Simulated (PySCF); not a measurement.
Isomers of C3H9Cl3Si2. Method: PBE0-D3(BJ)/def2-SVP geometry optimisation, gas phase (PySCF). One conformer each; no zero-point energy, no entropy. No frequencies were run at this level. Point groups hold within 0.08 Å.

Problem. Order them by energy at this level, lowest first, and give relative energies in kcal/mol.
A. `C[Si](C)(C)[Si](Cl)(Cl)Cl`
B. `[CH3:1][Si:2]([CH3:3])([Cl:4])[Si:5]([CH3:6])([Cl:7])[Cl:8]` with C1–Si2–Si5–C6 71°

Solution. B (0.0), A (3.2).

| SMILES | E (Eh) | E rel (kcal/mol) | dipole (D) | point group | A, B, C (MHz) |
| --- | --- | --- | --- | --- | --- |
| C[Si](C)(Cl)[Si](C)(Cl)Cl | -2078.00922 | 0.0 | 1.76 | C1 | 1005, 618.9, 542.7 |
| C[Si](C)(C)[Si](Cl)(Cl)Cl | -2078.00416 | 3.2 | 3.12 | near C3v | 911.8, 628.2, 627.9 |

Problem. How do the relative energies change in single points at PBE0/pcSseg-1 (no added dispersion term) on the same geometries?

Solution. 
```csv
SMILES,PBE0-D3(BJ)/def2-SVP (kcal/mol),PBE0/pcSseg-1 (kcal/mol),shift
C[Si](C)(Cl)[Si](C)(Cl)Cl,0.0,0.0,0.0
C[Si](C)(C)[Si](Cl)(Cl)Cl,3.2,3.8,+0.6
```

Each column counts from its own lowest isomer. The order is unchanged; the largest shift is 0.6 kcal/mol.

Wall times with 17 atoms in the input: PBE0/pcSseg-1 NMR shielding (2 runs), 58 s each; PBE0-D3(BJ)/def2-SVP geometry optimisation (2 runs), 1.9 to 9.5 min each. They ran on one thread (processor not recorded). This isn't a like-for-like benchmark.
